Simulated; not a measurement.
Values are calculated unless marked as measured or tabulated.
Charge is removed step by step from the 6d5/2 level of neutral meitnerium, starting from [Rn] 5f14 6d(3/2: 4, 5/2: 3) 7s2. Level of theory: Dirac Kohn-Sham, PBEsol, spin-unpolarised, spherical densities, finite nucleus; Fermi nuclear charge, rms radius 6.02 fm (estimated from 0.836 A^(1/3) + 0.57 fm) (a radial shooting solver on a logarithmic mesh with Libxc functionals).

| removed (e) | E - E(0) (eV) | eigenvalue (eV) | E minus straight line (eV) |
|---|---|---|---|
| 0 | 0.000 | -4.907 | 0.000 |
| 0.25 | 1.493 | -7.051 | -0.845 |
| 0.5 | 3.534 | -9.292 | -1.141 |
| 0.75 | 6.146 | -11.619 | -0.867 |
| 1 | 9.350 | -14.026 | 0.000 |

Removing the whole electron costs 9.350 eV by Delta-SCF, against 4.907 eV from minus the eigenvalue at the starting occupation. Slater's transition state (half an electron removed) gives 9.292 eV. Integrating minus the eigenvalue over the occupation (Janak's theorem) gives 9.350 eV. The mean slope of the eigenvalue, de/dn, is 9.12 eV per electron.

Cost: 5 timed runs behind this needed 0.27 s of wall time each, on one thread (processor not recorded).
